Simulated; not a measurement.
All-electron atom: Lr+ in [Rn] 5f14 7s2.

Calculated with a radial shooting solver on a logarithmic mesh with Libxc functionals: Dirac Kohn-Sham, PBE, spin-unpolarised, spherical densities, finite nucleus; Fermi nuclear charge, rms radius 5.95 fm (estimated from 0.836 A^(1/3) + 0.57 fm).

Energy parts (eV):
total: -1026585.42
kinetic: 1351055.81
electron-nucleus: -2737025.18
Hartree: 375552.84
exchange-correlation: -16168.89

Orbitals (lengths in bohr, moments of r in powers of bohr; <r^-3> diverges for s and p1/2):
| orbital | occ. | eigenvalue (eV) | <r^-3> | <r^4> | <r> | <1/r> |
|---|---|---|---|---|---|---|
| 1s1/2 | 2 | -153259.0 | - | 1.047e-07 | 0.01143 | 152.6 |
| 2s1/2 | 2 | -29946.04 | - | 0.00001332 | 0.04704 | 39.72 |
| 2p1/2 | 2 | -29048.52 | - | 7.271e-06 | 0.03733 | 39.87 |
| 2p3/2 | 4 | -22218.45 | 53710 | 0.00001720 | 0.04918 | 26.01 |
| 3s1/2 | 2 | -7825.545 | - | 0.0004737 | 0.1234 | 14.21 |
| 3p1/2 | 2 | -7401.096 | - | 0.0003909 | 0.1149 | 14.16 |
| 3p3/2 | 4 | -5781.699 | 14020 | 0.0007288 | 0.1361 | 10.47 |
| 3d3/2 | 4 | -5115.220 | 2523 | 0.0004474 | 0.1165 | 10.38 |
| 3d5/2 | 6 | -4811.698 | 1801 | 0.0005293 | 0.1225 | 9.735 |
| 4s1/2 | 2 | -2124.055 | - | 0.009119 | 0.2656 | 6.091 |
| 4p1/2 | 2 | -1923.376 | - | 0.008986 | 0.2620 | 5.992 |
| 4p3/2 | 4 | -1477.986 | 3936 | 0.01552 | 0.3018 | 4.732 |
| 4d3/2 | 4 | -1162.441 | 681.2 | 0.01527 | 0.2947 | 4.562 |
| 4d5/2 | 6 | -1084.833 | 470.8 | 0.01757 | 0.3059 | 4.334 |
| 4f5/2 | 6 | -669.0732 | 123.9 | 0.01575 | 0.2873 | 4.103 |
| 4f7/2 | 8 | -647.1385 | 114.0 | 0.01682 | 0.2926 | 4.018 |
| 5s1/2 | 2 | -502.3439 | - | 0.1443 | 0.5361 | 2.780 |
| 5p1/2 | 2 | -417.5862 | - | 0.1641 | 0.5500 | 2.670 |
| 5p3/2 | 4 | -299.3339 | 1037 | 0.2880 | 0.6330 | 2.182 |
| 5d3/2 | 4 | -175.5230 | 155.5 | 0.4301 | 0.6869 | 1.964 |
| 5d5/2 | 6 | -158.2176 | 105.1 | 0.5060 | 0.7147 | 1.870 |
| 6s1/2 | 2 | -78.1030 | - | 3.454 | 1.176 | 1.155 |
| 6p1/2 | 2 | -52.2234 | - | 5.453 | 1.301 | 1.030 |
| 6p3/2 | 4 | -33.7599 | 147.2 | 12.30 | 1.583 | 0.8157 |
| 5f5/2 | 6 | -20.9449 | 15.81 | 2.822 | 0.9751 | 1.368 |
| 5f7/2 | 8 | -18.2906 | 14.01 | 3.397 | 1.010 | 1.323 |
| 7s1/2 | 2 | -11.4424 | - | 195.0 | 3.186 | 0.3940 |

The highest occupied level is 7s1/2 at -11.442 eV. Summed over all electrons, <r^2> = 70.20 bohr^2, which gives a Langevin (diamagnetic) susceptibility term of -55.6 x 10^-6 cm^3/mol.

Cost: the run behind this took 0.27 s of wall time on one thread (processor not recorded).
